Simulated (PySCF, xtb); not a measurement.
Al(F)2(OH)(OH2) (AlF2H3O2), SMILES O.[OH][Al]([F])[F] (of its parts, which are bonded in the computed structure), neutral, multiplicity 1.

GFN2-xTB in xtb 6.7.1 at its own geometry gives an orbital gap of 8.37 eV and a dipole moment of 5.21 D.

The structure is a stationary point at B3LYP-D3(BJ)/def2-SVP. The values are those of a single conformer.

Q: What does PBE0/def2-TZVP run with PySCF give? (The exact figures need the calculation; the answer reports its results.)

A: gap 8.27 eV (levels -8.84 and -0.56 eV), dipole 4.03 D.
